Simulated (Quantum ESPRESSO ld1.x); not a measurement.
The numbers below are computed, except where a source is named.
The astatine ion At3+, 82 electrons, occupied as [Hg] 6d2 (not the ground configuration). Code: ld1.x of Quantum ESPRESSO 7.5. Model: scalar-relativistic Kohn-Sham, exchange-only LDA, spin-unpolarised, spherical densities, point nucleus.

Normalised radial functions P(r) = r R(r), r in bohr:

```
   r/bohr * 4f (the largest magnitude, 1.57, reaches the edge; | marks zero)
0.0008066 *
 0.001093 *
 0.001493 *
  0.00204 *
 0.002765 *
 0.003778 *
  0.00512 *
 0.006994 *
 0.009555 *
  0.01295 *
  0.01769 *
  0.02417 *
  0.03276 |*
  0.04475 |*
  0.06114 |  *
  0.08286 |       *
   0.1132 |               *
   0.1534 |                            *
   0.2096 |                                           *
   0.2863 |                                                      *
    0.388 |                                                     *
   0.5301 |                                        *
   0.7242 |                      *
   0.9815 |        *
    1.341 | *
    1.832 *
    2.483 *
    3.392 *
    4.597 *
     6.28 *
    8.579 *
```

4f: eigenvalue -228.89 eV, 0 radial nodes, <r> = 0.418 bohr, 90 % of the charge inside 0.657 bohr.

The run behind this needed 0.79 s (wall time) on one thread of Intel Xeon at 2.6 GHz. The host was shared with other jobs, which can slow a run.
